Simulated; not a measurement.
The numbers below are computed, except where a source is named.
All-electron atom: U2+ in [Rn] 5f4.

Level of theory: Dirac Kohn-Sham, BLYP, spin-unpolarised, spherical densities, finite nucleus; open shells fill j = l - 1/2 first; Fermi nuclear charge, rms radius 5.8571 fm (a radial shooting solver on a logarithmic mesh with Libxc functionals).

Energy parts (eV):
part                       energy
total                  -763702.80
kinetic                 933835.18
electron-nucleus      -1968651.98
Hartree                 284164.99
exchange-correlation    -13050.98

Orbitals (lengths in bohr, moments of r in powers of bohr; <r^-3> diverges for s and p1/2; r(90%) holds 90 % of the orbital's charge):
orbital  occ.  eigenvalue (eV)      <r>  <r^-3>  r(90%)       <r^4>
1s1/2       2        -115663.6  0.01366       -  0.0253   1.963e-07
2s1/2       2        -21610.37  0.05655       -  0.0895  0.00002664
2p1/2       2        -20862.21  0.04576       -  0.0775  0.00001520
2p3/2       4        -17034.53  0.05599   35340  0.0910  0.00002871
3s1/2       2        -5460.752   0.1472       -   0.217   0.0009472
3p1/2       2        -5115.287   0.1382       -   0.209   0.0008019
3p3/2       4        -4233.458   0.1566    8764   0.235    0.001274
3d3/2       4        -3677.461   0.1351    1560   0.210   0.0008069
3d5/2       6        -3498.460   0.1405    1200   0.217   0.0009214
4s1/2       2        -1396.798   0.3202       -   0.459     0.01925
4p1/2       2        -1240.149   0.3183       -   0.462     0.01957
4p3/2       4        -1010.265   0.3549    2310   0.513     0.02985
4d3/2       4        -758.3796   0.3517   385.5   0.521     0.03137
4d5/2       6        -716.0866   0.3626   288.7   0.537     0.03526
4f5/2       6        -385.0564   0.3521   71.15   0.546     0.03780
4f7/2       8        -374.0421   0.3575   66.59   0.554     0.04001
5s1/2       2        -316.3571   0.6683       -   0.944      0.3502
5p1/2       2        -255.4279   0.6953       -   0.990      0.4216
5p3/2       4        -201.1203   0.7750   543.2    1.10      0.6513
5d3/2       4        -111.6232   0.8709   74.38    1.27       1.130
5d5/2       6        -103.6137   0.8997   54.85    1.31       1.290
5f5/2       4         -13.3034    1.541   5.252    2.57       21.52
5f7/2       0         -12.5443    1.598   4.714    2.68       25.56
6s1/2       2         -57.3939    1.490       -    2.12       8.872
6p1/2       2         -40.1264    1.673       -    2.41       14.76
6p3/2       4         -31.6177    1.916   81.21    2.77       25.61
6d3/2       0         -13.3042    2.843   5.501    4.27       140.0
6d5/2       0         -12.7252    2.957   3.938    4.43       162.5
7s1/2       0         -14.2563    3.621       -    5.13       301.4

The highest occupied level is 5f5/2 at -13.303 eV. The configuration is held as typed, so some empty levels lie below it. Summed over all electrons, <r^2> = 58.59 bohr^2, which gives a Langevin (diamagnetic) susceptibility term of -46.4 x 10^-6 cm^3/mol. For comparison, the ionisation energy in NIST's Atomic Spectra Database is 19.8 eV (measured). In exact Kohn-Sham theory the highest level is minus the ionisation energy, but local and semilocal functionals leave it too shallow, through self-interaction and a potential that decays too fast; potentials with the right tail come closer.

Beside tabulated values, note that spin-unpolarised runs miss the spin-polarisation part of the exchange energy of open shells.

Timing: the run behind this took 0.2 s (wall time) on one thread (processor not recorded).
